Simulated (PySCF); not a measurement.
B(H)2(F)(SH2) (BFH4S), SMILES BF.S (of its parts, which are bonded in the computed structure), neutral, multiplicity 1.

Geometry: B3LYP-D3(BJ)/def2-TZVP.

Calculation: CAM-B3LYP/def2-TZVPD in PySCF.

Symmetry labels are those of the subgroup Cs that the program uses (full group Cs).

Computed valence orbital energies around the gap with their symmetry:
```json
[
 {"orbital": "HOMO−7", "symmetry": "A'", "energy (eV)": "-16.78"},
 {"orbital": "HOMO−6", "symmetry": "A\"", "energy (eV)": "-14.84"},
 {"orbital": "HOMO−5", "symmetry": "A\"", "energy (eV)": "-14.19"},
 {"orbital": "HOMO−4", "symmetry": "A'", "energy (eV)": "-13.94"},
 {"orbital": "HOMO−3", "symmetry": "A'", "energy (eV)": "-13.92"},
 {"orbital": "HOMO−2", "symmetry": "A'", "energy (eV)": "-12.40"},
 {"orbital": "HOMO−1", "symmetry": "A\"", "energy (eV)": "-10.17"},
 {"orbital": "HOMO", "symmetry": "A'", "energy (eV)": "-9.71"},
 {"orbital": "LUMO", "symmetry": "A'", "energy (eV)": "0.20"},
 {"orbital": "LUMO+1", "symmetry": "A'", "energy (eV)": "0.78"},
 {"orbital": "LUMO+2", "symmetry": "A\"", "energy (eV)": "0.89"},
 {"orbital": "LUMO+3", "symmetry": "A\"", "energy (eV)": "1.16"}
]
```
